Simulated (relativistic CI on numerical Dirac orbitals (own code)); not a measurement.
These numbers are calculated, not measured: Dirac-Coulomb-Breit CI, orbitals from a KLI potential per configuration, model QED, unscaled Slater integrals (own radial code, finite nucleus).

The strongest absorption lines from the ground level of an ion, among the configurations computed and to levels below about 33300 eV (vacuum wavelength in nm, gf): 0.04424 (0.22), 0.05507 (0.18), 0.05595 (0.94), 0.05920 (0.29), 0.06097 (0.029), 0.21291 (0.45).

(1) Which ion is it?
A. Db C
B. Nh CVIII
C. Bk XCII
D. Bk XCIV

## Answers

(1) C. Bk XCII has 6 electrons and the ground level 2s2 2p2 3P_0; the strongest line goes to 2s2 2p 3d 3D°_1. The pattern of lines fixes the number of electrons, and along that sequence the line energies rise steadily with the charge (about as its square where n changes within one kind of shell, about linearly where n is kept but much faster in heavy ions where fine structure, which grows about as Z⁴, sets the gap, and irregularly where shells cross), which fixes Z. Configurations outside the model, such as inner-shell arrays, can give stronger lines. At this charge energies of transitions that change n are usually good to better than 1 %, and those within a shell (Δn = 0) to a few per cent.

LS names give the leading component of a level, which can be under half, so a name can repeat, a term be missing and a line seem to break the LS rules.

Timing: the calculation behind this took 2.1 s of wall time on one thread (processor not recorded).
